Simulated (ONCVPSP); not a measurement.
Building the ONCV potential for zinc (PBEsol, scalar-relativistic).

The input file (ONCVPSP 4.0.1):

```
# ATOM AND REFERENCE CONFIGURATION
# atsym  z   nc   nv     iexc    psfile
  Zn 30.00    5    1  -116133      upf
#
#   n    l    f
    1    0    2.00
    2    0    2.00
    2    1    6.00
    3    0    2.00
    3    1    6.00
    3    2    9.00
#
# PSEUDOPOTENTIAL AND OPTIMIZATION
# lmax
    2
#
#   l,   rc,      ep,       ncon, nbas, qcut
    0    0.90    0.05    4    7    5.90
    1    0.95    0.44    5    8   10.00
    2    0.90    0.00    3    8   20.50
#
# LOCAL POTENTIAL
# lloc, lpopt,  rc(5),   dvloc0
    2    5    0.90    0.00
#
# VANDERBILT-KLEINMAN-BYLANDER PROJECTORs
# l, nproj, debl
    0    2    1.10
    1    3    3.30
    2    0    3.20
#
# MODEL CORE CHARGE
# icmod, fcfact, rcfact
    0    0.00    0.00
#
# LOG DERIVATIVE ANALYSIS
# epsh1, epsh2, depsh
   -3.00    5.00    0.02
#
# OUTPUT GRID
# rlmax, drl
    6.00    0.01
#
# TEST CONFIGURATIONS
# ncnf
    4
# nvcnf
#   n    l    f
    2
    3    2   10.00
    4    0    2.00
#
    2
    3    2   10.00
    4    0    1.00
#
    1
    3    2   10.00
#
    2
    3    2   10.00
    4    0    1.50
#
```

Command:

```bash
oncvpsp.x < Zn.dat > Zn.out
```

The program printed (shortened: citation, most of the input echo, consistency checks and plot data are left out):

```
ONCVPSP  (Optimized Norm-Conservinng Vanderbilt PSeudopotential)
scalar-relativistic version 4.0.1

#   n    l    f        energy (Ha)
    1    0    2.00    -3.5131404E+02
    2    0    2.00    -4.4090958E+01
    2    1    6.00    -3.8438142E+01
    3    0    2.00    -6.2737667E+00
    3    1    6.00    -4.5888771E+00
    3    2    9.00    -1.8627992E+00

Reference configufation results
  iterations    21
  all-electron total energy (Ha)   -1.79207401D+03

Begin loop to  construct optimized pseudo wave functions
and semi-local pseudopoentials for all angular momenta

   Wellstate for l =  0  n =  6
     eigenvalue =   0.0500
     asymptotic potential =   0.5500
     half-point radius =  5.4442

   Wellstate for l =  0  n =  6
     eigenvalue =   1.1500
     asymptotic potential =   1.6500
     half-point radius =  2.8684

Calculating optimized projector #   1

 for l=   0

    Fraction of norm inside rc  0.009852
    Optimizing pswf for qcut=   5.90 a_B^-1,  ecut=  17.38 Ha
    Residual kinetic energy error=  4.63D-02 Ha
 ERROR pspot:  first pseudo wave function has node,          program will stop
 ERROR pspot: try changing psp parameters for this l
```

The run stopped because the optimised pseudo-wave of the first projector has a node, so the radial equation cannot be inverted for a potential.

The run took about 0.36 s on one core of a shared server CPU.
